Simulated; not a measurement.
Values are calculated unless marked as measured or tabulated.
La+, 56 electrons, occupied as [Kr] 4d10 5s1 5p6 5d2 6d1 (not the ground configuration). Level of theory: Dirac Kohn-Sham, LDA (Slater exchange, Perdew-Wang correlation), spin-unpolarised, spherical densities, finite nucleus; open shells are shared between the two j in proportion to 2j + 1; Fermi nuclear charge, rms radius 4.855 fm (a radial shooting solver on a logarithmic mesh with Libxc functionals).

Unscreened Slater integrals over Kohn-Sham orbitals (cm^-1). Large and small components are both included.

F0(6d5/2,6d5/2): 27022
F2(6d5/2,6d5/2): 14878
F4(6d5/2,6d5/2): 10185
F0(6d5/2,6d3/2): 27124
F2(6d5/2,6d3/2): 14932
G2(6d5/2,6d3/2): 14929
G4(6d5/2,6d3/2): 10217
F0(6d5/2,5d5/2): 34239
F2(6d5/2,5d5/2): 7759.4
F4(6d5/2,5d5/2): 3448.0
G0(6d5/2,5d5/2): 1893.9
G2(6d5/2,5d5/2): 2395.2
G4(6d5/2,5d5/2): 1951.9
F0(6d5/2,5d3/2): 34291
F2(6d5/2,5d3/2): 7663.2
G2(6d5/2,5d3/2): 2397.7
G4(6d5/2,5d3/2): 1945.2
F0(6d3/2,6d3/2): 27227
F2(6d3/2,6d3/2): 14990
F0(6d3/2,5d5/2): 34458
F2(6d3/2,5d5/2): 7853.8
G2(6d3/2,5d5/2): 2379.1
G4(6d3/2,5d5/2): 1946.8
F0(6d3/2,5d3/2): 34510
F2(6d3/2,5d3/2): 7754.7
G0(6d3/2,5d3/2): 1882.1
G2(6d3/2,5d3/2): 2378.2
F0(5d5/2,5d5/2): 78046
F2(5d5/2,5d5/2): 40834
F4(5d5/2,5d5/2): 27106
F0(5d5/2,5d3/2): 78605
F2(5d5/2,5d3/2): 41119
G2(5d5/2,5d3/2): 41106
G4(5d5/2,5d3/2): 27290
F0(5d3/2,5d3/2): 79178
F2(5d3/2,5d3/2): 41426

Cost: the run behind this took 0.16 s of wall time on one thread (processor not recorded).
